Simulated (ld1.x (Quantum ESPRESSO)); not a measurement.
# copper: TM pseudisation with PBE, scalar-relativistic reference atom.

- Element: Cu (Z = 29)
- Generator: ld1.x (Quantum ESPRESSO) 7.5
- Type: norm-conserving Troullier–Martins (Kleinman–Bylander form)
- Functional: PBE
- Relativity: scalar-relativistic
- Frozen core: [Ar]
- Valence charge: 11
- Reference configuration: 3d10 4s1 4p0
- Partial waves: 4s (bound): rc 2.10 bohr; 3d (bound): rc 1.05 bohr; 4p (bound, empty): rc 3.60 bohr
- Local potential: the p channel
- Core correction: Bessel-smoothed model core inside 0.70 bohr

All-electron outer shells of the reference configuration (PBE, scalar-relativistic, ld1.x):

```json
{"shell": "3s", "level (eV)": "-114.70", "outermost node (bohr)": "0.29", "outermost maximum (bohr)": "0.61"}
{"shell": "3p", "level (eV)": "-72.14", "outermost node (bohr)": "0.26", "outermost maximum (bohr)": "0.62"}
{"shell": "3d", "level (eV)": "-5.04", "outermost node (bohr)": "–", "outermost maximum (bohr)": "0.60"}
{"shell": "4s", "level (eV)": "-4.61", "outermost node (bohr)": "0.89", "outermost maximum (bohr)": "2.27"}
{"shell": "4p", "level (eV)": "-0.70", "outermost node (bohr)": "0.97", "outermost maximum (bohr)": "3.65"}
```

Results:

| Item | Value |
| --- | --- |
| Cutoffs needed | 200 Ry and over 300 Ry (the cutoffs (Ry, on a coarse ladder) from which the occupation-weighted sum of valence levels, in a spherical-Bessel basis at the reference potential, stays within 10 and 1 mRy of its value at 400 Ry) |
| Ghost test | ghost state, extra bound levels that the all-electron valence spectrum of the same l lacks: s at -361.8 eV; a true bound ghost makes a file unfit for plane-wave use (spherical-Bessel basis up to 400 Ry, 20 bohr box) |
| Configuration tests | 2 of 7 tests not solved or not reliable |

Generation and tests took about 1.9 s on one core of a shared server CPU.
